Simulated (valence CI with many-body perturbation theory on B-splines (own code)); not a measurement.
# Which ion has this spectrum?

A relativistic CI+MBPT calculation for an atom or ion with 5 electrons gives these levels (× 10³ cm⁻¹):

```tsv
J	Parity	E	g
1/2	odd	0.00	0.50
1/2	even	3199.4	1.85
3/2	odd	125394	1.24
3/2	even	126780	1.55
5/2	even	126993	1.21
3/2	even	128389	0.90
1/2	even	128457	1.27
3/2	odd	131600	1.24
5/2	even	252650	1.35
1/2	even	254482	1.84
3/2	even	254519	1.11
3/2	odd	256011	1.38
5/2	odd	256053	1.09
1/2	odd	257123	0.50
```

The energies are calculated, and their last digits are not significant.

Problem. Which is it?
A. Og113+
B. Ts112+
C. Lv111+
D. Mc110+

Solution. A. Og113+, ground level (2s^2 2p1/2) J=1/2.

The run behind this took 1.8 min on one thread of Arm Neoverse V1. The host was shared with other jobs, which can slow a run.
